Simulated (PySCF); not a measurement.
Isomers of C4H8Cl2OSi, one GFN2-xTB conformer each. Single-point energies are computed at PBE0/pcSseg-1 (PySCF, gas phase, no added dispersion term), electronic only.

```
             SMILES  GFN2-xTB relative energy (kcal/mol)
C=CO[Si@@H](Cl)CCCl                                  0.0
 C=CCO[Si@H](Cl)CCl                                  8.5
  C=CO[SiH](CCl)CCl                                 39.1
 O=C(CCCl)[SiH2]CCl                                 62.0
```

Conformers: `[CH2:1]=[CH:2][O:3][Si@@H:4]([Cl:5])[CH2:6][CH2:7][Cl:8]` with C1–C2–O3–Si4 2°, C2–O3–Si4–Cl5 61°, O3–Si4–C6–C7 -172°, Si4–C6–C7–Cl8 -179°; `[CH2:1]=[CH:2][CH2:3][O:4][Si@H:5]([Cl:6])[CH2:7][Cl:8]` with C1–C2–C3–O4 139°, C2–C3–O4–Si5 -153°, C3–O4–Si5–Cl6 175°, O4–Si5–C7–Cl8 -69°; `[CH2:1]=[CH:2][O:3][SiH:4]([CH2:5][Cl:6])[CH2:7][Cl:8]` with C1–C2–O3–Si4 -4°, C2–O3–Si4–C5 178°, O3–Si4–C5–Cl6 61°, O3–Si4–C7–Cl8 179°; `[O:1]=[C:2]([CH2:3][CH2:4][Cl:5])[SiH2:6][CH2:7][Cl:8]` with O1–C2–C3–C4 -2°, C2–C3–C4–Cl5 -179°, O1–C2–Si6–C7 -158°, C2–Si6–C7–Cl8 59°.

Problem. What does PBE0/pcSseg-1 give for the same structures?

Solution. 
```tsv
SMILES	PBE0/pcSseg-1 E (Eh)	PBE0/pcSseg-1 (kcal/mol)	GFN2-xTB (kcal/mol)	point group
C=CO[Si@@H](Cl)CCCl	-1441.65698	0.0	0.0	C1
C=CCO[Si@H](Cl)CCl	-1441.64303	8.8	8.5	C1
C=CO[SiH](CCl)CCl	-1441.60114	35.0	39.1	C1
O=C(CCCl)[SiH2]CCl	-1441.57681	50.3	62.0	C1
```

Both levels put the same isomer lowest; measured from each level's own lowest isomer, the values differ by up to 11.7 kcal/mol (O=C(CCCl)[SiH2]CCl: 62.0 against 50.3). As drawn, the lowest has an Si–O bond and a C=C bond outside aromatic rings, which the highest lacks; the highest has a C=O bond, which the lowest lacks.

Problem. Which frontier levels, dipoles and rotational constants go with these structures?

Solution. 
```json
{"SMILES": "C=CO[Si@@H](Cl)CCCl", "HOMO (eV, PBE0/pcSseg-1)": "-7.44", "LUMO (eV)": "0.07", "dipole (D)": "2.26", "A, B, C (MHz)": "2526, 494.6, 428.9"}
{"SMILES": "C=CCO[Si@H](Cl)CCl", "HOMO (eV, PBE0/pcSseg-1)": "-7.81", "LUMO (eV)": "0.00", "dipole (D)": "0.80", "A, B, C (MHz)": "1116, 827.7, 514.8"}
{"SMILES": "C=CO[SiH](CCl)CCl", "HOMO (eV, PBE0/pcSseg-1)": "-7.37", "LUMO (eV)": "-0.02", "dipole (D)": "2.20", "A, B, C (MHz)": "1126, 898.8, 558.4"}
{"SMILES": "O=C(CCCl)[SiH2]CCl", "HOMO (eV, PBE0/pcSseg-1)": "-7.22", "LUMO (eV)": "-1.46", "dipole (D)": "3.23", "A, B, C (MHz)": "1530, 565.9, 453.9"}
```

Time and hardware: 4 timed runs behind this (PBE0/pcSseg-1 NMR shielding; inputs of 16 atoms) needed 54 to 77 s of wall time each, on one thread of Arm Neoverse N1 or Arm Neoverse V1. The hosts were shared, so the times are rough.
